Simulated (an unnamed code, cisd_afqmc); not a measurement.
Species: CH4N, charge 0, doublet.
wB97X-D3(BJ)/def2-SVP geometry:
```xyz
6

C     -0.3158    -0.1106    -0.6013
N      0.2723     0.2412     0.4738
H      1.2849     0.0912     0.4193
H     -1.4105    -0.0194    -0.6667
H      0.2020    -0.5225    -1.4849
H     -0.0877    -0.5736     2.0243
```
Charge 0, spin multiplicity 2.

Total energies in cc-pVTZ, 13 correlated electrons, 2 frozen orbitals. Open shells are spin-unrestricted; no spin-orbit coupling. Correlated methods leave the cores frozen. No relativity. The Monte Carlo rows (phaseless AFQMC, CISD trial, step 0.005/hartree) carry one-sigma bars that omit the constraint's bias. Outlying blocks are dropped, and bars are widened where a walk drifts. Over all cases where full CI ran beside it in this data, AFQMC minus full CI had a median of +0.1 mEh and passed +0.4 mEh in a tenth of the cases. The UHF reference of CH4N (saddle point or complex, doublet) is spin-contaminated (<S^2> up to 0.16 over the pure value in the sets run).

```
method         program        energy (Eh)  minus AFQMC/CISD (mEh)
----------  ----------  -----------------  ----------------------
HF             unnamed          -94.55414             413.0 ± 0.4
MP2            unnamed          -94.91957              47.5 ± 0.4
CCSD           unnamed          -94.94896              18.2 ± 0.4
CCSD(T)        unnamed          -94.96625               0.9 ± 0.4
AFQMC/CISD  cisd_afqmc  -94.9671 ± 0.0004                     0.0
```

The unnamed code is an electronic-structure program.
